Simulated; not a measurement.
Reactions of C2H4ClNOSi (`CO[SiH](Cl)C#N`).

Calculated with an electronic-structure code (gas phase, PBE0-D4/def2-TZVP geometries, no zero-point term in ΔE). CCSD(T)/CBS adds triple-zeta CCSD(T) − MP2 to the extrapolated MP2 energy (def2 sets, frozen cores). This one scheme is used for every species, atoms too. Functionals use def2-TZVPP. Open shells (•) are unrestricted, without spin–orbit coupling. Spin–orbit coupling would lower the free atoms: a little for C, Cl, O, Si. Each species was taken in one conformer, which may not be the lowest.

| reaction | PBE0-D4 (kcal/mol) |
| --- | --- |
| `CO[SiH](Cl)C#N` + CH₃OH → `CO[SiH](C#N)OC` + HCl | 0.6 |
| `CO[SiH](Cl)C#N` → 2 C• + Cl• + 4 H• + N• + O• + Si• | 970.1 |
| `CO[SiH](Cl)C#N` → `C[O]`• + `N#C[SiH]Cl`• | 114.3 |
| `CO[SiH](Cl)C#N` → `C[SiH](Cl)N=C=O` | -27.1 |

Question: Give the CCSD(T)/CBS values in the same order. (Best estimate.)

Answer: The calculation gave: -1.0, 971.9, 124.9, -17.0 kcal/mol.

Largest T1 diagnostic: 0.022, for `N#C[SiH]Cl`•.

Wall times of runs on species here: PBE0-D4/def2-TZVP vibrational analysis (6 runs), 1.5 s to 3 min each. They ran on 2 to 4 threads of Arm Neoverse V1 (where recorded). Some shared hosts; development build.
